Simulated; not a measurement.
All-electron atom: neutral protactinium in [Rn] 5f3 6d1 7s1 (not the ground configuration). Calculated with a radial shooting solver on a logarithmic mesh with Libxc functionals: scalar-relativistic Kohn-Sham, LDA (Slater exchange, Perdew-Wang correlation), spin-polarised, spherical densities, point nucleus; open shells are filled with parallel spins first (spin-orbit coupling, left out, can overturn this in heavy ions).

Unscreened Slater integrals over Kohn-Sham orbitals (hartree). They are taken over the spin-up orbitals.

\begin{tabular}{lr}
integral & value \\ \hline
F0(5f,5f) & 0.50784 \\
F2(5f,5f) & 0.23345 \\
F4(5f,5f) & 0.14739 \\
F6(5f,5f) & 0.10655 \\
F0(5f,6d) & 0.30802 \\
F2(5f,6d) & 0.10381 \\
F4(5f,6d) & 0.057321 \\
G1(5f,6d) & 0.088186 \\
G3(5f,6d) & 0.056564 \\
G5(5f,6d) & 0.040198 \\
F0(5f,7s) & 0.26057 \\
G3(5f,7s) & 0.028511 \\
F0(5f,6p) & 0.48110 \\
F2(5f,6p) & 0.22278 \\
G2(5f,6p) & 0.17230 \\
G4(5f,6p) & 0.12145 \\
F0(6d,6d) & 0.24964 \\
F2(6d,6d) & 0.12462 \\
F4(6d,6d) & 0.080325 \\
F0(6d,7s) & 0.22639 \\
G2(6d,7s) & 0.096592 \\
F0(6d,6p) & 0.31210 \\
F2(6d,6p) & 0.12807 \\
G1(6d,6p) & 0.12725 \\
G3(6d,6p) & 0.078690 \\
F0(7s,7s) & 0.21268 \\
F0(7s,6p) & 0.26263 \\
G1(7s,6p) & 0.025159 \\
F0(6p,6p) & 0.47421 \\
F2(6p,6p) & 0.25773 \\
\end{tabular}

Derived for the open shells (J is the average intra-shell exchange parameter used in DFT+U). 5f: F4/F2 = 0.631, F6/F2 = 0.456, J = (286 F2 + 195 F4 + 250 F6)/6435 = 0.01898 hartree. 6d: Racah B = F2/49 - 5 F4/441 = 0.001633 hartree, C = 35 F4/441 = 0.006375 hartree, C/B = 3.90, F4/F2 = 0.645, J = (F2 + F4)/14 = 0.01464 hartree.

Timing: the run behind this took 0.44 s (wall time) on one thread (processor not recorded).
